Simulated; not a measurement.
Effect of the nuclear size on neutral oganesson, [Rn] 5f14 6d10 7s2 7p6. Method: Dirac Kohn-Sham, BLYP, spin-unpolarised, spherical densities, finite nucleus; Fermi nuclear charge, rms radius 6.14 fm; computed with a radial shooting solver on a logarithmic mesh with Libxc functionals. The rms radius is varied about that value; shifts are against it.

rms radius (fm)  total energy shift (eV)  density at nucleus (e/bohr^3)  1s1/2 shift (meV)  2s1/2 shift (meV)  6s1/2 shift (meV)  6p1/2 shift (meV)  7s1/2 shift (meV)  7p1/2 shift (meV)  7p3/2 shift (meV)
5.3008                             -1290                      7.142e+07            -443000            -102000               -594               -115               -104              -14.0               3.94
5.6873                              -693                      6.622e+07            -238000             -54700               -318              -61.9              -55.6              -7.53               2.11
6.1352                                 0                      6.104e+07              0.000              0.000              0.000              0.000              0.000              0.000              0.000
6.4972                               558                       5.74e+07             191000              43900                255               50.0               44.6               6.08              -1.71
6.9266                              1220                      5.358e+07             417000              95700                556                109               97.2               13.3              -3.73

Slopes of the eigenvalues against <r^2> in GHz/fm^2, as finite differences over the two radii next to the reference (eigenvalue slopes, not the field-shift constants of lines): 1s1/2 1.05e+07, 2s1/2 2420000, 6s1/2 14000, 6p1/2 2740, 7s1/2 2450, 7p1/2 333, 7p3/2 -93.6.

Timing: 5 timed runs behind this took 0.19 to 0.2 s of wall time each (median 0.19 s), on one thread (processor not recorded).
